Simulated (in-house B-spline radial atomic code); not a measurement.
Radial electron density of neutral dubnium, [Rn] 5f14 6d3 7s2. Computed with an all-electron radial atomic-structure program (B-spline basis): scalar-relativistic (X2C) Hartree-Fock, spin-polarised, averaged over the determinants with the given up and down occupations, Fermi nucleus of rms radius 5.95995 fm.

One-electron X2C: radii and densities carry no picture-change correction, so inner-shell <1/r> comes out high (for 1s by about 2 % at Z = 33, 5 % at 54, 10 % at 75, 30 % at 118) and <r> low.

Columns: r (bohr), 4πr²n(r) (electrons per bohr), bar.

```
 0.00019    15.35 ###
0.000241    20.09 ####
0.000305    25.86 #####
0.000386    32.92 #######
0.000489    41.55 ########
0.000619    51.92 ###########
0.000783     64.2 #############
0.000992    78.61 ################
 0.00126    95.19 ###################
 0.00159    112.9 #######################
 0.00201    131.5 ###########################
 0.00255    149.8 ##############################
 0.00322    165.3 ##################################
 0.00408    175.9 ####################################
 0.00516    179.1 ####################################
 0.00653    173.6 ###################################
 0.00827    160.5 #################################
  0.0105    144.9 #############################
  0.0133    136.4 ############################
  0.0168    144.1 #############################
  0.0212    169.7 ###################################
  0.0269      202 #########################################
   0.034    216.2 ############################################
  0.0431    199.3 #########################################
  0.0545      172 ###################################
   0.069    174.2 ###################################
  0.0873    204.6 ##########################################
   0.111      205 ##########################################
    0.14      160 #################################
   0.177    139.6 ############################
   0.224    160.2 #################################
   0.284      141 #############################
   0.359    83.59 #################
   0.455    60.18 ############
   0.575    61.27 ############
   0.728     48.9 ##########
   0.922    31.53 ######
    1.17    19.47 ####
    1.48    10.99 ##
    1.87    5.462 #
    2.37    2.796 #
       3    1.622 
    3.79    0.869 
     4.8   0.3518 
    6.07  0.09859 
    7.69  0.01714 
    9.73 0.001683 
    12.3 8.06e-05
```

On this grid the curve has 5 maxima, near 0.00516, 0.034, 0.111, 0.224, 0.575 bohr.

The 7s down radial function P(r) = rR(r), positive near the nucleus:

```json
{"r (bohr)": "0.00019", "P": "0.01888"}
{"r (bohr)": "0.000305", "P": "0.02446"}
{"r (bohr)": "0.000489", "P": "0.03089"}
{"r (bohr)": "0.000783", "P": "0.03812"}
{"r (bohr)": "0.00126", "P": "0.04577"}
{"r (bohr)": "0.00201", "P": "0.05234"}
{"r (bohr)": "0.00322", "P": "0.0553"}
{"r (bohr)": "0.00516", "P": "0.04977"}
{"r (bohr)": "0.00827", "P": "0.02936"}
{"r (bohr)": "0.0133", "P": "-0.009672"}
{"r (bohr)": "0.0212", "P": "-0.0535"}
{"r (bohr)": "0.034", "P": "-0.05983"}
{"r (bohr)": "0.0545", "P": "0.01597"}
{"r (bohr)": "0.0873", "P": "0.0895"}
{"r (bohr)": "0.14", "P": "-0.02611"}
{"r (bohr)": "0.224", "P": "-0.1089"}
{"r (bohr)": "0.359", "P": "0.1347"}
{"r (bohr)": "0.575", "P": "0.02203"}
{"r (bohr)": "0.922", "P": "-0.2634"}
{"r (bohr)": "1.48", "P": "0.1119"}
{"r (bohr)": "2.37", "P": "0.5547"}
{"r (bohr)": "3.79", "P": "0.5152"}
{"r (bohr)": "6.07", "P": "0.2175"}
{"r (bohr)": "9.73", "P": "0.03374"}
```

Timing: a run of the calculation behind this needed 0.34 s of wall time on one thread (processor not recorded).
